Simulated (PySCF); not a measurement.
# Calculated properties of `C=Cn1nnc(C)c1OC`

Compound: C₆H₉N₃O.
Numbering: `[CH2:1]=[CH:2][n:3]1[n:4][n:5][c:6]([CH3:7])[c:8]1[O:9][CH3:10]` (hydrogens: H11, H12 on C1; H13 on C2; H14, H15, H16 on C7; H17, H18, H19 on C10)

Some functional groups and rings: C=C double bond, pyridine-type ring nitrogen, pyrrole-type ring nitrogen and ether.

**GFN2-xTB geometry**

```
Point group of the GFN2-xTB geometry                  : Cs
Rotational constants A, B, C of the GFN2-xTB geometry : 2.160, 1.164, 0.764 GHz
```

From PBE0/pcSseg-1 ground state and GIAO shieldings, non-relativistic (PySCF):

```
Dipole moment                                               : 4.85 D
HOMO energy                                                 : -6.66 eV
LUMO energy                                                 : -0.82 eV
HOMO–LUMO gap                                               : 5.84 eV
Lowest Hirshfeld atomic charge                              : -0.13 e on N5
Highest Hirshfeld atomic charge                             : +0.09 e on C8
13C chemical shifts (computed TMS as zero) by class         : 155.4 (C8), 131.4 (C2), 123.2 (C6), 107.8 (C1), 58.8 (C10), 13.9 (C7) ppm
1H chemical shifts (computed TMS as zero) by class          : 7.04 (H13), 6.60 (H11), 5.22 (H12), 4.30 (H17/H18/H19), 2.72 (H14/H15/H16) ppm
Isotropic shieldings of nuclei other than C and H, by class : -126 (N5), -100 (N4), 2 (N3), 263 (O9) ppm
Mayer bond orders between heavy atoms                       : C1–C2 1.93, C2–N3 0.96, N3–N4 1.12, N4–N5 1.50, N5–C6 1.32, C6–C7 1.07, C6–C8 1.36, C8–O9 1.03, O9–C10 0.89, C8–N3 1.05
```

Monoisotopic mass from the formula: 139.0746 u.

The dipole equals about 16.2 × 10⁻³⁰ C·m (1 D = 3.33564 × 10⁻³⁰ C·m). The rotational constants make it an asymmetric top with κ = (2B − A − C)/(A − C) = -0.43, nearer the prolate limit (−1). With B = h/(8π²I), that is 505.379 GHz u Å² over I, the principal moments of inertia are 233.9, 434.1 and 661.7 u Å² (most abundant isotopes); the inertial defect Ic − Ia − Ib is -6.3 u Å² (zero for a rigid planar frame, negative otherwise).

Geometry: GFN2-xTB, one conformer, isolated molecule. GFN2-xTB frequencies show an imaginary mode (25i cm⁻¹), so this geometry is no minimum at that level. NMR classes are plain means over equivalent atoms (diastereotopic ones count apart unless rotation or inversion swaps them), as if these changed places fast; in this geometry the members of some classes differ.

Conformer computed: `[CH2:1]=[CH:2][n:3]1[n:4][n:5][c:6]([CH3:7])[c:8]1[O:9][CH3:10]`: C1–C2–N3–N4 0°, C6–C8–O9–C10 0°.

Timing: the PBE0/pcSseg-1 NMR shielding run behind this (19 atoms in its input) took 70 s of wall time on one thread (processor not recorded).
